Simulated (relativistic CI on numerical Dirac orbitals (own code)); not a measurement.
## Inner-shell lines of Pd³³⁺

Method of calculation: Dirac-Coulomb-Breit CI, separate exchange-only KLI orbitals for each configuration, model QED (radiative potential, 1s self-energy scaled to tabulated hydrogen-like ionisation energies), valence Slater integrals scaled by 0.85 (own radial code, finite nucleus).

Configuration list (outside the closed core 1s2 2p6): 2s2.3s2.3p, 2s.3s2.3p2, 2s.3s2.3p.4p, 2s.3s.3p3, 2s.3s.3p2.4p, 2s2.3s.3p2. Levels of other configurations are missing.

The table holds the strongest lines. The upper levels have an inner-shell vacancy. Auger decay, open to those above the ionisation limit, is not computed, and radiative decays to configurations outside the model are missing too. Absolute energies can be off by a few tenths of a per cent, and at this charge the scaling can make term splittings too narrow, so close lines can change order. LS names give the leading component, which can be well under half, for lower levels too. Brackets number the levels in order of energy.

```csv
λ (Å),Upper,Lower,A (s⁻¹),gA (s⁻¹)
3.69519,2s.3s.3p3 4D°_7/2 [24],2s2.3s.3p2 2D_5/2 [8],2.30e+13,1.84e+14
3.6934,2s.3s.3p3 2D°_5/2 [31],2s2.3s.3p2 2P_3/2 [10],2.56e+13,1.53e+14
3.69154,2s.3s2.3p2 2D_5/2 [14],2s2.3s2.3p 2P°_3/2 [2],3.13e+13,1.88e+14
3.69081,2s.3s.3p3 4S°_3/2 [20],2s2.3s.3p2 4P_5/2 [5],4.59e+13,1.84e+14
3.68515,2s.3s.3p3 2D°_5/2 [26],2s2.3s.3p2 2D_5/2 [8],3.20e+13,1.92e+14
3.65575,2s.3s.3p3 2P°_3/2 [35],2s2.3s.3p2 2S_1/2 [9],3.93e+13,1.57e+14
3.65405,2s.3s.3p3 4D°_5/2 [23],2s2.3s.3p2 4P_3/2 [4],3.42e+13,2.05e+14
3.65371,2s.3s.3p3 4D°_7/2 [24],2s2.3s.3p2 4P_5/2 [5],3.15e+13,2.52e+14
3.65075,2s.3s.3p3 4S°_3/2 [20],2s2.3s.3p2 4P_1/2 [3],6.93e+13,2.77e+14
3.6502,2s.3s2.3p2 2P_1/2 [13],2s2.3s2.3p 2P°_1/2 [1],7.69e+13,1.54e+14
3.64641,2s.3s2.3p2 2P_3/2 [17],2s2.3s2.3p 2P°_3/2 [2],1.00e+14,4.02e+14
3.64626,2s.3s.3p3 2D°_3/2 [30],2s2.3s.3p2 2D_3/2 [6],6.74e+13,2.70e+14
3.64624,2s.3s.3p3 2P°_1/2 [36],2s2.3s.3p2 2P_3/2 [10],1.09e+14,2.18e+14
3.64575,2s.3s2.3p2 2D_3/2 [15],2s2.3s2.3p 2P°_1/2 [1],6.62e+13,2.65e+14
3.64389,2s.3s.3p3 2D°_5/2 [26],2s2.3s.3p2 4P_5/2 [5],7.11e+13,4.26e+14
3.64336,2s.3s.3p3 4D°_3/2 [25],2s2.3s.3p2 4P_3/2 [4],6.08e+13,2.43e+14
3.64215,2s.3s.3p3 2D°_5/2 [34],2s2.3s.3p2 2D_5/2 [8],5.15e+13,3.09e+14
3.63443,2s.3s.3p3 2P°_3/2 [35],2s2.3s.3p2 2D_5/2 [8],5.54e+13,2.22e+14
2.86763,2s.3s.3p2.4p 4D°_7/2 [80],2s2.3s.3p2 4P_5/2 [5],1.80e+13,1.44e+14
2.86156,2s.3s2.3p.4p 2D_5/2 [52],2s2.3s2.3p 2P°_3/2 [2],2.91e+13,1.74e+14
```

Timing: the calculation behind this took 0.22 s of wall time on one thread (processor not recorded).
